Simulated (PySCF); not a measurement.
**Unknown compound**

An unknown has the formula C₈H₁₁N. Its calculated NMR data are:

1H NMR (400 MHz, computed): δ 2.41 (m, 1H), 2.25 (m, 1H), 2.21 (m, 1H), 2.11 (m, 1H), 1.95 (m, 1H), 1.88 (m, 1H), 1.85 (m, 1H), 1.84 (m, 1H), 1.79 (m, 1H), 1.58 (m, 1H), 0.85 (m, 1H).

13C{1H} NMR (computed): δ 127.9 (C), 39.7 (CH2), 39.3 (CH), 34.3 (CH), 31.5 (CH), 30.1 (CH2), 26.1 (CH2), 23.2 (CH2).

[PySCF: NMR shieldings at PBE0/pcSseg-1/GIAO; geometry: PBE0-D3(BJ)/def2-SVP; isolated molecule; no relativistic terms; one computed conformer]

δ = σ(ref) − σ, references computed at the same level: 1H (31.27 ppm) and 13C (184.41 ppm) against TMS.

Which of these isomers gave the spectra?
A. CNCc1ccccc1
B. N#C[C@@H]1CC[C@H]2C[C@@H]1C2
C. N#C[C@@H]1C[C@@H]2CC[C@H]1C2
D. Cc1cccc(C)c1N

Results:

B. 

1. The formula gives 4 degrees of unsaturation (2 rings in the answer).
2. 8 carbon signals for 8 carbons: no two carbons are equivalent.
3. Carbon types of the structure: 1 × C, 3 × CH, 4 × CH2, which accounts for all hydrogens.
4. δC 127.9: nitrile carbon; typical of a nitrile.
5. δC 39.7, 30.1, 26.1, 23.2: sp3 CH2 in a ring; a saturated carbon with 2 carbon neighbours and no heteroatom attached.
6. δC 39.3, 34.3: sp3 CH in a ring; aliphatic region, no heteroatom directly attached.
7. δC 31.5: sp3 CH α to a nitrile; a saturated carbon with 3 carbon neighbours and no heteroatom attached.
8. δH 2.41: hydrogen on an sp3 CH α to a nitrile.

The others: N#C[C@@H]1C[C@@H]2CC[C@H]1C2 has carbons computed at 127.6, 42.9, 40.6, 39.0, 38.4, 31.3, 31.2, 26.7; CNCc1ccccc1 would give 6 carbon signals, not 8; Cc1cccc(C)c1N would give 5 carbon signals, not 8.

Shifts are as computed. Against solution values, carbons near 30 ppm lie about +2 ppm off and those near 130 ppm about +5 ppm. Of 1211 compounds with measured shifts, 218 miss one by over three times the rms of a fit or turn the order of signals round; such compounds aren't used in these exercises. Multiplicities follow the n + 1 count of equivalent neighbours, as no J values were calculated; m marks all less simple cases, F and P coupling included.

Timing: 4 timed runs behind this (PBE0/pcSseg-1 NMR shielding; inputs of 20 atoms) needed 34 to 39 s of wall time each, on one thread (processor not recorded).
